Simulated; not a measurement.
`FB(Cl)OC(F)(F)F` + HBr → `FB(Cl)Br` + `OC(F)(F)F` at 700 K and 1 bar (ligand exchange at a B–O bond).

Program: an electronic-structure code. Geometries: PBE0-D4/def2-TZVP. ΔE: electronic, gas phase. CBS: MP2 limit from def2 TZ/QZ plus the TZ coupled-cluster correction, frozen cores. For Br outer-core shells are correlated without core-valence functions, which leaves a few kJ/mol of doubt a bond. Scalar relativity is left out up to krypton. Each species was taken in one conformer, which may not be the lowest.

| species | CCSD(T)/CBS energy (Eh) | H − E (kJ/mol) | S (J/(mol·K)) |
| --- | --- | --- | --- |
| `FB(Cl)OC(F)(F)F` | -997.12510 | 150.6 | 482.5 |
| HBr | -2573.91920 | 36.5 | 223.7 |
| `FB(Cl)Br` | -3157.81685 | 64.5 | 363.2 |
| `OC(F)(F)F` | -413.21409 | 127.1 | 364.8 |

H − E and S are ideal-gas, rigid-rotor, harmonic terms from PBE0-D4/def2-TZVP, for one conformer and one mirror image of each species. 1 Eh = 2625.50 kJ/mol, R = 8.31446 J/(mol·K).

Problem. By hand: ΔE, ΔH, ΔS and ΔG.

Solution. ΔE = (-3157.81685) + (-413.21409) − (-997.12510) − (-2573.91920) = 0.01336 Eh = 35.1 kJ/mol. Δ(H − E) = 64.5 + 127.1 − 150.6 − 36.5 = 4.5, so ΔH = 39.6 kJ/mol. ΔS = 363.2 + 364.8 − 482.5 − 223.7 = 21.8 J/(mol·K). ΔG = 39.6 − 700 × (21.8)/1000 = 24.3 kJ/mol.

Problem. By hand: the equilibrium constant, and the temperature at which ΔG would vanish if ΔH and ΔS stayed fixed.

Solution. log₁₀ K = −ΔG/(RT ln 10) = -1.8. ΔG = 0 at ΔH/ΔS = 1817 K.

TΔS isn't small against ΔH here. A doubt of 5 kJ/mol in ΔE shifts log₁₀ K by 0.4 here. Other conformers and mirror images would add mixing entropy, several J/(mol·K) or more a flexible species. Modes under 60 cm⁻¹, often nearly free rotors, make the harmonic entropy too high. These are equilibria of isolated gas molecules and say nothing of rates. Largest T1 diagnostic: 0.012 (customary marks: 0.02 for closed shells, 0.045 for open ones).

Wall-clock times of runs on species here (2 to 8 atoms): PBE0-D4/def2-TZVP relaxation (4 runs), 2.5 to 23 s each on 2 threads, plus one NVIDIA H100 GPU for one of the runs; PBE0-D4/def2-TZVP vibrational analysis (4 runs), 3.5 s to 1.8 min each on 2 threads, plus one NVIDIA H100 GPU for one of the runs. The processor was AMD EPYC 7R13 (where recorded). Some hosts and some GPUs were shared, and the program was a development build.
